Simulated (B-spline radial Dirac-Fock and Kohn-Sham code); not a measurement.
## 1s emission of Cm⁺

System: curium as Cm⁺, [Rn] 5f6 7s2 7p1 (not the ground configuration).

Model: one-electron (LDA, Dirac) transition rates at Dirac-Fock energies. Program: an atomic code on a B-spline grid.

| line | multipole | energy (eV) | width (meV) | share (%) |
| --- | --- | --- | --- | --- |
| K-L1 | M1 | 103697.1 | 171 | 0.159 |
| K-L2 | E1 | 104577.0 | 32500 | 30.1 |
| K-L3 | E1 | 109259.3 | 51000 | 47.3 |
| K-M1 | M1 | 121883.1 | 55.1 | 0.0512 |
| K-M2 | E1 | 122281.8 | 5840 | 5.42 |
| K-M3 | E1 | 123381.8 | 11600 | 10.8 |
| K-M4 | E2 | 124001.6 | 227 | 0.211 |
| K-M5 | E2 | 124216.6 | 253 | 0.235 |
| K-N1 | M1 | 126537.1 | 16.4 | 0.0152 |
| K-N2 | E1 | 126719.7 | 1480 | 1.37 |
| K-N3 | E1 | 127015.2 | 3080 | 2.86 |
| K-N4 | E2 | 127304.4 | 69.0 | 0.0640 |
| K-N5 | E2 | 127357.9 | 77.2 | 0.0716 |
| K-O2 | E1 | 127914.7 | 373 | 0.347 |
| K-O3 | E1 | 127987.3 | 775 | 0.719 |
| K-O4 | E2 | 128100.6 | 15.4 | 0.0143 |
| K-O5 | E2 | 128111.6 | 17.1 | 0.0159 |
| K-P2 | E1 | 128201.8 | 70.8 | 0.0657 |
| K-P3 | E1 | 128215.1 | 137 | 0.128 |

The listed lines hold 100.0 % of the radiative rate. The radiative width is 108 eV in the length form and 110 eV in the velocity form; the two differ because the transition energies are not eigenvalue differences of the potential that gave the orbitals. Kα2/Kα1 is 0.637 and Kβ/Kα is 0.289.

Values without a named source are computed, but for edge energies of neutral atoms, which are taken from tables.
